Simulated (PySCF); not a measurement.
**Structure from NMR data**

The spectra below were simulated for a compound C6H12O2Si.

$^{1}$H NMR (400 MHz, computed): δ 8.38 (s, 1H), 5.38 (s, 2H), 1.85 (s, 3H), 1.81 (s, 3H), 1.61 (s, 3H).

$^{13}$C{$^{1}$H} NMR (computed): δ 165.6 (CH), 158.0 (C), 128.0 (C), 29.4 (CH3), 23.7 (CH3), 17.8 (CH3).

Theory: geometry from GFN2-xTB, shieldings: GIAO PBE0/pcSseg-1, in PySCF (no solvent model, one averaged value for each set of equivalent atoms, a single conformation, no relativistic terms).

Shifts are taken against calculated references (same method and geometry level): TMS for $^{1}$H (31.72 ppm) and $^{13}$C (186.93 ppm).

**Question.** Choose the structure that fits.
A. C[C@H]1C[Si@@](C)(C(=O)O)C1
B. CC(C)=C(C)[SiH2]OC=O
C. CCC(=C=O)C[SiH2]OC

**Answer.** B. 

Rings plus π bonds: 2 (no ring in the answer). 6 carbon signals for 6 carbons: no two carbons are equivalent. Carbon types of the structure: 2 × C, 1 × CH, 3 × CH3, leaving 2 H on heteroatoms. δC 165.6: carbonyl carbon. δC 158.0, 128.0: fully substituted alkene carbon; the olefinic region. δC 29.4, 23.7, 17.8: allylic methyl carbon; aliphatic region, no heteroatom directly attached. δH 5.38: hydrogen on a silicon bonded to C, O. δH 1.85, 1.81, 1.61: hydrogen on an allylic methyl carbon; allylic position.

The others: C[C@H]1C[Si@@](C)(C(=O)O)C1 would give 5 carbon signals, not 6; CCC(=C=O)C[SiH2]OC has carbons computed at 212.3, 54.3, 28.9, 25.0, 16.6, 10.3, with a different DEPT pattern.

Shifts are as computed. Against solution values, carbons near 30 ppm lie about +3 ppm off and those near 130 ppm about +5 ppm. Of 1309 compounds with measured shifts, 239 miss one by over three times the rms of a fit or turn the order of signals round; such compounds aren't used in these exercises. No couplings were computed; multiplicities are counted from neighbouring protons, with m where these are inequivalent, close in shift, in a saturated or five-membered ring or joined by F or P, and br s for small geminal =CH2 splittings.

Time and hardware: 3 timed runs behind this (PBE0/pcSseg-1 NMR shielding; inputs of 21 atoms) took 54 s to 1.7 min of wall time each, on one thread of Arm Neoverse N1 or Arm Neoverse V1. The hosts were shared, so the times are rough.
